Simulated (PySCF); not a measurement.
C3H7B. Atoms are numbered in the order given.

```xyz
11

B      0.8478     0.2466     1.7487
C      0.0744    -0.5062     0.6291
C     -0.5075     0.2954    -0.4874
C     -0.3452     0.0394    -1.7865
H     -0.7523    -0.8905     1.2822
H      0.5853    -1.4153     0.2736
H     -1.0895     1.1775    -0.1909
H      0.2324    -0.8244    -2.1323
H     -0.7796     0.6860    -2.5531
H      1.5878    -0.3607     2.4889
H      0.6471     1.4225     1.9575
```
Charge 0, spin multiplicity 1.

Geometry optimised at PBE0-D3(BJ)/def2-SVP. This is a generated structure with no PubChem entry under its InChIKey; it may be hypothetical. One conformer was computed; it need not be the lowest.

Calculation: PySCF with PBE/def2-TZVP.

Atomic charges (e):

| atom | meta-Löwdin | IAO | Löwdin |
|---|---|---|---|
| B1 | 0.01 | 0.05 | [?] |
| C2 | -0.31 | -0.41 | -0.24 |
| C3 | -0.09 | -0.12 | -0.20 |
| C4 | -0.29 | -0.34 | -0.23 |
| H5 | 0.16 | 0.19 | [?] |
| H6 | 0.13 | 0.16 | [?] |
| H7 | 0.11 | 0.14 | [?] |
| H8 | 0.11 | 0.14 | 0.12 |
| H9 | 0.12 | 0.15 | 0.12 |
| H10 | 0.02 | 0.02 | [?] |
| H11 | 0.01 | 0.01 | [?] |

### Question
Fill in the missing entries. (The exact figures need the calculation; the answer reports its results.)

### Answer

- B1, Löwdin: -0.22
- H5, Löwdin: 0.21
- H6, Löwdin: 0.17
- H7, Löwdin: 0.15
- H10, Löwdin: 0.06
- H11, Löwdin: 0.06

### Question
Give the Mayer and Wiberg (Löwdin basis) orders of the bonds. (Estimate from the structure and the level; the computed values follow.)

### Answer

| bond | Mayer | Wiberg |
|---|---|---|
| B1–C2 | 1.07 | 1.38 |
| C2–C3 | 1.00 | 1.24 |
| C3–C4 | 1.96 | 2.18 |
| C2–H5 | 0.85 | 0.72 |
| C2–H6 | 0.93 | 0.80 |
| C3–H7 | 0.94 | 0.82 |
| C4–H8 | 0.95 | 0.89 |
| C4–H9 | 0.95 | 0.89 |
| B1–H10 | 0.98 | 0.92 |
| B1–H11 | 0.99 | 0.92 |
